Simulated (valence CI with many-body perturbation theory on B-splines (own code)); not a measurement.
Values are calculated unless marked as measured or tabulated.
Hyperfine factors and g values of Mc49+

Level of theory: relativistic CI+MBPT: six valence electrons over a frozen Dirac-Fock core [Kr] 4d10 4f14, radial functions for each j: 9 s, 9 p, 8 d, 6 f, 3 g, 1 h, with the one-electron correlation potential Σ1, the two-electron term Σ2, the three-electron term Σ3, Breit, model QED; selected CI, second order for the rest, scaled by the run's own slope (own B-spline code, finite nucleus).

No measured spectrum was set against this ion. As an estimate, large intervals hold to a few tenths of a per cent, small ones and those within an open d or f shell to about a per cent. The list stops below the first excitations out of the core. The start configuration was taken from a lighter ion of the sequence.

A/g_I is the dipole constant over the nuclear g factor μ/I (μ in nuclear magnetons, uniformly magnetised nucleus), B/Q the quadrupole constant per barn. Both hold the static response of the core; the bare values leave it out. Large factors of s and p1/2 electrons are usually good to 5 to 10 %; those of open d and f shells near neutrality can be off by tens of per cent, and small factors of p3/2, d and f electrons come from cancelling terms and can be off by a factor of two or in sign, in half-filled shells by more. B is blank for J = 1/2, where it vanishes, and for nearly pure S terms. Energies count from the lowest level. Levels with J = 0 are left out.

Levels are named by their leading jj configuration (3d3/2^4 stands for four electrons in 3d with j = 3/2), which in mixed levels can hold well under half, so a name can repeat and another be missing.

```tsv
Level	E (cm⁻¹)	g	A/g_I (MHz)	A/g_I bare	B/Q (MHz/b)	B/Q bare
(5s^2 5p1/2^2 5p3/2^2) J=2	0	1.332	85700	80000	13300	12800
(5s^2 5p1/2^2 5p3/2 5d3/2) J=2	1438200	1.049	67700	63200	-3530	-3540
(5s^2 5p1/2^2 5p3/2 5d3/2) J=1	1466900	1.095	63700	59000	-107000	-102000
(5s^2 5p1/2^2 5p3/2 5d3/2) J=3	1468900	1.081	66400	61800	260000	247000
(5s^2 5p1/2^2 5p3/2 5d5/2) J=4	1863200	1.250	40100	37500	254000	241000
(5s^2 5p1/2^2 5p3/2 5d5/2) J=2	1899500	1.227	22900	21500	-152000	-146000
(5s^2 5p1/2^2 5p3/2 5d5/2) J=3	1972300	1.218	35100	33000	-18300	-19200
(5s^2 5p1/2^2 5p3/2 5d5/2) J=1	1999700	1.066	-43000	-39600	31600	29500
(5s^2 5p1/2 5p3/2^3) J=1	2564700	1.497	-751000	-730000	-116000	-112000
(5s^2 5p1/2 5p3/2^3) J=2	2593000	1.157	922000	890000	-245000	-235000
(5s^2 5p1/2^2 5d3/2^2) J=2	2899900	0.777	48700	45500	460	297
```

Time and hardware: the calculation behind this took 9.2 min (wall time) on one thread of Intel Xeon at 2.3 GHz. The host was shared with other jobs, which can slow a run.
